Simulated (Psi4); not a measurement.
Here is a job for Psi4 on the hydroxymethyl radical, CH2OH, with its O–H bond stretched to twice its relaxed length.
```
memory 2 GB

molecule {
0 2
C    -0.63411913    0.24534614    0.09723859
O     0.59077606   -0.33522243   -0.06372606
H    -1.45700498   -0.42471211   -0.04485595
H    -0.74804633    1.30495368   -0.03453228
H     1.97633920    0.99414437    0.07525628
}

set {
  basis def2-tzvp
  reference uks
}

energy('svwn')
print_variables()
```

Task: What does this run give for the dipole moment, <S^2>, total energy, nuclear repulsion energy, number of basis functions?

Result: 
```json
{
  "dipole_moment": "3.37 D",
  "<S^2>": "0.752",
  "total_energy": "-114.414996 Ha",
  "nuclear_repulsion_energy": "32.5811 Eh",
  "number_of_basis_functions": "80"
}
```

These values belong to the state on which the SCF converged, which isn't shown to be the lowest.
